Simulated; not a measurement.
Someone proposes this structure and relaxes it. [SbH3F]−, start shape: square planar, trans F/H, H/H.

```xyz
5

Sb     0.0000     0.0528     0.0000
H      1.7267     0.0528     0.0000
H      0.0000     1.7795     0.0000
H     -1.7267     0.0528     0.0000
F      0.0000    -1.9380     0.0000
```
Charge -1, spin multiplicity 1.

Method: PBE/def2-TZVPD with def2 ECPs, restricted as run.

After 6 energy evaluations the energy has fallen by 5.70 kcal/mol and the intended bonds are there, in a shape that is four-coordinate with largest angles of 180° and 161°, trans F/H, H/H. The end point (C2v): first-order saddle, 1005i cm⁻¹. The lowest imaginary mode moves mainly H2, H4, H3. The symmetry of the start probably held the run here.
Displaced along the imaginary mode, the structure relaxes by a further 41.1 kcal/mol and now the bonds are those of the previous point, in a shape that is four-coordinate with largest angles of 162° and 96°, trans F/H (now against before: H–Sb 1.73/1.87 against 1.69/1.74 Å; F–Sb 2.23 against 2.14 Å; sorted bond angles differing by up to 65°). The end point (Cs): minimum.

Final distances Sb1–H2 1.735 Å, Sb1–H3 1.873 Å, Sb1–H4 1.735 Å, Sb1–F5 2.232 Å; angles at Sb1 84, 84, 84, 84, 96, 162°.

Bonds are judged by distance (1.2 times the sum of covalent radii, 1.32 for bridging hydrogen, 1.5 where pieces are held stiffly; atoms across a flat four-ring of two O, N, S or halogen bridges, and doubly bridged s-block atoms, are not joined).
